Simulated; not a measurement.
Conformers of C6H10Cl2Si, SMILES `C=CC[Si](Cl)(Cl)CC=C`, each relaxed with PBE0-D4/def2-TZVP. CBS adds the triple-zeta coupled-cluster correction to the MP2 limit.

Not all of them had a frequency check.

Conformer A:

Z-matrix (Å, degrees):
```
C
C 1 1.490
Si 1 1.869 2 114.0
H 1 1.095 2 111.2 3 -121.7
H 1 1.097 2 110.9 3 119.1
C 2 1.327 1 124.9 3 114.7
H 2 1.088 1 116.0 3 -64.4
Cl 3 2.058 1 107.2 2 178.7
Cl 3 2.052 1 108.7 2 62.0
C 3 1.869 1 116.0 2 -61.2
H 6 1.083 2 121.3 1 -179.3
H 6 1.086 2 121.6 1 1.1
C 10 1.491 3 113.8 1 63.9
H 10 1.095 3 106.4 1 -173.3
H 10 1.096 3 106.4 1 -59.3
C 13 1.326 10 124.7 3 102.3
H 13 1.086 10 116.2 3 -75.6
H 16 1.083 13 121.2 10 -178.6
H 16 1.085 13 121.7 10 1.1
```

Conformer B:

```xyz
19

C    -1.399   -2.329   -1.155
C    -0.830   -1.131   -1.135
C     0.639   -0.878   -1.123
Si    1.261   -0.546    0.607
Cl    1.207   -2.290    1.689
Cl    3.222    0.065    0.484
C     0.283    0.752    1.528
C     0.274    2.053    0.801
C    -0.777    2.572    0.179
H    -2.477   -2.440   -1.139
H    -0.809   -3.239   -1.189
H    -1.463   -0.247   -1.096
H     0.897   -0.002   -1.727
H     1.201   -1.731   -1.512
H     0.735    0.851    2.520
H    -0.731    0.361    1.661
H     1.222    2.586    0.768
H    -0.709    3.514   -0.352
H    -1.745    2.081    0.190
```

Question: Which is lowest in electronic energy at CCSD(T)/CBS (frozen core, def2 sets), and by how much? (Best estimate.)

Answer: the program gave: B; A lies 3.7 kJ/mol higher.

Question: Give the energies relative to B (kJ/mol) with PBE0-D4/def2-TZVPP, ωB97M-V/def2-TZVPP, B3LYP/def2-TZVPP, HF/def2-TZVPP, SCS-MP2/def2-TZVPP, CCSD(T)/def2-TZVPP, MP2/CBS(def2). (Estimate.)

Answer: Computed: 
```json
{"level": "PBE0-D4/def2-TZVPP", "A": "3.5"}
{"level": "ωB97M-V/def2-TZVPP", "A": "3.8"}
{"level": "B3LYP/def2-TZVPP", "A": "2.8"}
{"level": "HF/def2-TZVPP", "A": "3.7"}
{"level": "SCS-MP2/def2-TZVPP", "A": "3.8"}
{"level": "CCSD(T)/def2-TZVPP", "A": "3.8"}
{"level": "MP2/CBS(def2)", "A": "4.0"}
```

B3LYP here is the variant with VWN-RPA as its local correlation; programs differ in this.

Wall times of runs on species here (19 atoms): PBE0-D4/def2-TZVPP single point (2 runs), 4.2 to 12 s each on one NVIDIA H100 GPU, with 5 to 6 threads; wB97M-V/def2-TZVPP single point (2 runs), 12 to 13 s each on one NVIDIA H100 GPU, with 5 to 6 threads; B97M-V/def2-TZVPP single point, 13 s on one NVIDIA H100 GPU, with 5 threads; PBE0-D4/def2-TZVP relaxation (2 runs), 38 to 41 s each on one NVIDIA H100 GPU, with 5 to 6 threads; CCSD(T)/def2-TZVPP single point (2 runs), 46 to 67 s each on one NVIDIA H100 GPU, with 5 to 6 threads. The processor was AMD EPYC 7R13 (where recorded). Some hosts and some GPUs were shared, and the program was a development build.
